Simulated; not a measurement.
Computed with frozen-core SC-NEVPT2@CASSCF(2e,2o)/cc-pVTZ // PBE0-D3(BJ)/def2-TZVP.

Input:
```yaml
crystal:
  periodic: [false, false, false]
  atoms:
    - { symbol: C, position_ang: [1.734711, -0.06847, -0.144565] }
    - { symbol: N, position_ang: [0.545053, 0.053039, -0.027508] }
    - { symbol: C, position_ang: [-0.693166, 0.307385, 0.125334] }
    - { symbol: H, position_ang: [-1.586598, -0.291952, 0.046738] }
basis:
  gaussian: { orbitals: cc-pVTZ }
correlation:
  method: sc_nevpt2
  active_space: { window: { electrons: 2, orbitals: 2 } }
magnetization:
  spin_polarized: false
  initial_magnetization: 2
```

Output:

```
Functional definition: HF
612 factors; integrals over basis functions are off by at most 1.2e-3 eV
mean field evaluation 1: about -3553.6458 eV, gradient 1.8e1 eV
mean field evaluation 2: about -3553.6501 eV, gradient 1.8e1 eV
mean field evaluation 4: about -3555.1996 eV, gradient 5.7e0 eV
mean field evaluation 8: about -3555.4782 eV, gradient 4.4e-1 eV
mean field -3555.48063672 eV, -130.6615034083 hartree, gradient 9.0e-6 eV, S^2 2.000000; 0 other end points of the search recorded, 0 dependent functions left out
reference -3555.48063672 eV, -130.6615034083 hartree; 11, 9 occupied and 93, 95 virtual orbitals, 612 factors
state -3555.48063672 eV, -130.6615034083 hartree
state -3555.48063672 eV, -130.6615034083 hartree; corrected -3567.49633401 eV, -131.1030721390 hartree
Total energy: -3567.49633401 eV, -131.1030721390 hartree
```
